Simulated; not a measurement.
`BN(C)[SiH2]S` + `C[Si](O)([SiH3])Cl` → `B[Si](O)([SiH3])Cl` + `CN(C)[SiH2]S`  (redistribution)

Gas-phase electronic energies from the program, PBE0-D4/def2-TZVP geometries. CCSD(T)/CBS adds triple-zeta CCSD(T) − MP2 to the extrapolated MP2 energy (def2 sets, frozen cores). Functionals use def2-TZVPP. B3LYP here is the variant with VWN-RPA as its local correlation; programs differ in this. One conformer a species, not always the lowest. Close contacts that the SMILES don't draw, and that count in the energies: Cl···B 2.33 Å in `B[Si](O)([SiH3])Cl`.

`BN(C)[SiH2]S`:

```xyz
13

B    -1.288    0.860    0.495
N    -0.045    0.408    0.049
C     1.129    1.278    0.056
Si    0.312   -1.214   -0.508
S    -1.373   -2.472   -0.777
H    -1.387    1.992    0.880
H    -2.227    0.121    0.492
H     0.859    2.254    0.458
H     1.929    0.860    0.675
H     1.525    1.416   -0.955
H     1.277   -1.810    0.452
H     0.945   -1.129   -1.849
H    -1.657   -2.563    0.533
```

`C[Si](O)([SiH3])Cl`:

Z-matrix (Å, degrees):
```
C
Si 1 1.859
H 1 1.093 2 110.3
H 1 1.092 2 110.6 3 120.2
H 1 1.093 2 110.7 3 -120.2
O 2 1.642 1 112.3 3 59.5
Si 2 2.338 1 114.8 3 -62.1
Cl 2 2.077 1 106.4 3 178.8
H 6 0.959 2 118.4 1 62.6
H 7 1.488 2 110.5 1 62.4
H 7 1.485 2 110.2 1 -176.7
H 7 1.488 2 109.0 1 -56.8
```

`B[Si](O)([SiH3])Cl`:

```xyz
11

B     0.714    1.956   -0.466
Si    0.462    0.032   -0.295
O     1.593   -0.975   -0.920
Si   -0.990   -1.072    1.172
Cl   -0.816    0.848   -1.838
H     1.529    2.358   -1.237
H     0.026    2.696    0.166
H     1.371   -1.902   -1.030
H    -0.263   -1.461    2.410
H    -2.120   -0.174    1.517
H    -1.507   -2.307    0.521
```

`CN(C)[SiH2]S`:

Z-matrix (Å, degrees):
```
C
N 1 1.444
H 1 1.097 2 110.3
H 1 1.092 2 110.5 3 -119.1
H 1 1.099 2 112.4 3 120.4
C 2 1.443 1 113.6 3 -58.4
Si 2 1.709 1 120.4 3 145.0
H 6 1.097 2 110.4 1 59.2
H 6 1.092 2 110.5 1 178.2
H 6 1.100 2 112.5 1 -60.9
S 7 2.153 2 117.3 1 69.6
H 7 1.483 2 106.5 1 -168.3
H 7 1.482 2 108.8 1 -45.6
H 11 1.344 7 94.8 2 70.2
```

Q: Is it downhill or uphill in electronic energy at CCSD(T)/CBS, and by how much? (Estimate.)

A: Computed: Uphill: ΔE = +247.0 kJ/mol.

Q: What do these levels give: B3LYP-D4, B2PLYP, B3LYP, CCSD(T)/def2-TZVPP, MP2/def2-QZVPP, HF/CBS(def2)? (An estimate is asked.)

A: The calculation gave: B3LYP-D4 241.3, B2PLYP 246.5, B3LYP 241.0, CCSD(T)/def2-TZVPP 245.7, MP2/def2-QZVPP 252.6, HF/CBS(def2) 266.9 kJ/mol.

Largest T1 diagnostic among the species: 0.013.

In def2-TZVPP, CCSD(T) changes the Hartree–Fock value by −20.9 kJ/mol (the triples alone add −4.0 kJ/mol) and MP2 changes it by −14.8 kJ/mol. From PBE to PBE0 (25 % exact exchange), in def2-TZVPP and without D4, ΔE moves by +11.4 kJ/mol.

Wall times of runs on species here (11 to 14 atoms): PBE0-D4/def2-TZVPP single point (4 runs), 4 to 4.7 s each; B3LYP-D4/def2-TZVPP single point (4 runs), 6.5 to 7.5 s each; MP2/def2-QZVPP single point (4 runs), 28 to 45 s each; PBE0-D4/def2-TZVP relaxation (4 runs), 31 to 73 s each; PBE0-D4/def2-TZVP vibrational analysis, 3.6 min; CCSD(T)/def2-TZVPP single point (4 runs), 3.2 to 14 min each. They ran on 4 threads of Arm Neoverse V1 or Arm Neoverse V2. The hosts were shared, and the program was a development build.
